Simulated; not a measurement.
Start from `C=C(C)[SiH2]F` and change one atom or group to get `C=[C](C)[AlH2]`.

PBE0-D4/def2-TZVP geometries, multiplicity 1. Each molecule was computed in one conformer, which needn't be the lowest.

```json
{"property": "HOMO–LUMO gap (PBE0/def2-TZVPP) / eV", "`C=C(C)[SiH2]F`": "7.39"}
{"property": "HOMO–LUMO gap (B3LYP/def2-TZVPP) / eV", "`C=C(C)[SiH2]F`": "6.95"}
{"property": "HOMO–LUMO gap (PBE/def2-TZVPP) / eV", "`C=C(C)[SiH2]F`": "5.27"}
{"property": "size of the dipole moment (B3LYP/def2-TZVPP) / D", "`C=C(C)[SiH2]F`": "1.81"}
{"property": "HOMO energy (ωB97M-V/def2-TZVPP) / eV", "`C=C(C)[SiH2]F`": "-9.99"}
{"property": "size of the dipole moment (PBE/def2-TZVPP) / D", "`C=C(C)[SiH2]F`": "1.77"}
```

(1) What does the change do to each property? (Estimate.)

Results:

(1) The calculation gave: 
```json
{"property": "HOMO–LUMO gap (PBE0/def2-TZVPP) / eV", "`C=[C](C)[AlH2]`": "6.09", "shift": "-1.30"}
{"property": "HOMO–LUMO gap (B3LYP/def2-TZVPP) / eV", "`C=[C](C)[AlH2]`": "5.65", "shift": "-1.30"}
{"property": "HOMO–LUMO gap (PBE/def2-TZVPP) / eV", "`C=[C](C)[AlH2]`": "4.18", "shift": "-1.09"}
{"property": "size of the dipole moment (B3LYP/def2-TZVPP) / D", "`C=[C](C)[AlH2]`": "0.86", "shift": "-0.95"}
{"property": "HOMO energy (ωB97M-V/def2-TZVPP) / eV", "`C=[C](C)[AlH2]`": "-9.86", "shift": "0.13"}
{"property": "size of the dipole moment (PBE/def2-TZVPP) / D", "`C=[C](C)[AlH2]`": "0.93", "shift": "-0.84"}
```

With PBE0 the HOMO rises by 0.11 eV and the LUMO falls by 1.18 eV, so the gap narrows by about 1.29 eV. PBE moves the HOMO by 0.11 eV and ωB97M-V by 0.13 eV. Dipoles are sizes alone; their direction can turn.

B3LYP here is the variant with VWN-RPA as its local correlation; programs differ in this.

Positive LUMOs are unbound, so they and the gaps depend on the basis.

Wall times of runs on species here (11 to 12 atoms): PBE0-D4/def2-TZVPP single point (2 runs), 2.2 to 3 s each on 2 to 4 threads; B97M-V/def2-TZVPP single point, 11 s on 2 threads; wB97M-V/def2-TZVPP single point (2 runs), 9 to 12 s each on 2 to 4 threads; PBE0-D4/def2-TZVP relaxation (2 runs), 22 to 25 s each on 2 to 4 threads; PBE0-D4/def2-TZVP vibrational analysis, 2.5 min on 2 threads. The processor was Arm Neoverse V2. The hosts were shared, and the program was a development build.
